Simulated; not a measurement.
Saddle point of C₂H₇AlF₂, singlet (C₂H₆AlF ([CH3][Al]([CH3])[F]) + HF → CH₃AlF₂ ([CH3][Al]([F])[F]) + CH₄; bonds formed: C2–H5; dative contacts that become bonds: Al1–F6; bonds broken: Al1–C2, H5–F6), PBE0-D4/def2-TZVP structure:

```csv
atom,x (Å),y (Å),z (Å)
Al1,-0.4918,0.4193,0.2177
C2,1.4375,0.0209,0.7595
C3,-1.1191,-0.0352,-1.5555
F4,-1.0822,1.7643,0.9852
H5,0.2195,-0.8481,1.4389
F6,-0.7964,-1.0360,1.4726
H7,1.8234,-0.5873,1.5940
H8,1.8093,1.0253,0.9870
H9,1.9532,-0.3558,-0.1275
H10,-0.7595,0.6824,-2.2994
H11,-0.7824,-1.0272,-1.8690
H12,-2.2115,-0.0224,-1.6035
```

Energies are electronic, without zero-point energy. Barriers and step energies count from the start structure reached by relaxing down the imaginary mode; all methods use the PBE0-D4 structures, on which another method's saddle can fall below an end. Computed with an electronic-structure code (basis: def2-TZVPP, with def2-QZVPP for the basis limit); correlated methods freeze the cores. B3LYP uses VWN-RPA correlation. Extrapolation: Hartree–Fock as exp(−7.88 √X), correlation as X^−2.97.

```
      method  barrier (kJ/mol)  step energy (kJ/mol)
       SPW92              12.1                -124.6
      PBE-D4              19.5                -143.6
     BLYP-D4              25.8                -158.1
   r2SCAN-D4              21.5                -152.9
      B97M-V              32.2                -158.2
     PBE0-D4              25.0                -146.5
    B3LYP-D4                 ?                -158.7
  r2SCAN0-D4              26.0                -153.4
    BHLYP-D4                 ?                -163.1
CAM-B3LYP-D4              30.7                -156.1
     wB97X-V              30.0                -153.7
     wB97M-V              30.7                -151.0
      B2PLYP              31.3                -158.7
    PBE-QIDH                 ?                -151.1
  RPA on PBE              32.6                -152.9
          HF              53.2                -178.5
         MP2              29.1                -156.1
        CCSD              35.9                -158.1
     CCSD(T)              32.7                -154.4
```

**Question.** Fill in the withheld barriers. (An estimate is asked for; the value comes from the calculation.)

**Answer.** By the calculation: PBE-QIDH 29.0; B3LYP-D4 29.7; BHLYP-D4 37.1 kJ/mol. Each is the energy of the saddle less that of the start structure, by the same method.

For comparison, the barrier by CCSD(T) at an estimated basis limit (MP2 extrapolated from triple and quadruple zeta, plus CCSD(T) − MP2 in triple zeta) is 32.6 kJ/mol.

T1 diagnostic: at most 0.012.

Labels in which every atom is bracketed show which atoms are joined, not bond orders.

For scale, one of the runs: CCSD(T)/def2-TZVPP, 264 basis functions, launched by `dft run in.yaml --threads 8 --pin off --events-out ev --progress --plain --max-ram 19148MiB`. The run took 2 min on 8 CPU threads of an Arm Neoverse V1 (shared host), with 6.7 GiB of host memory at its peak.
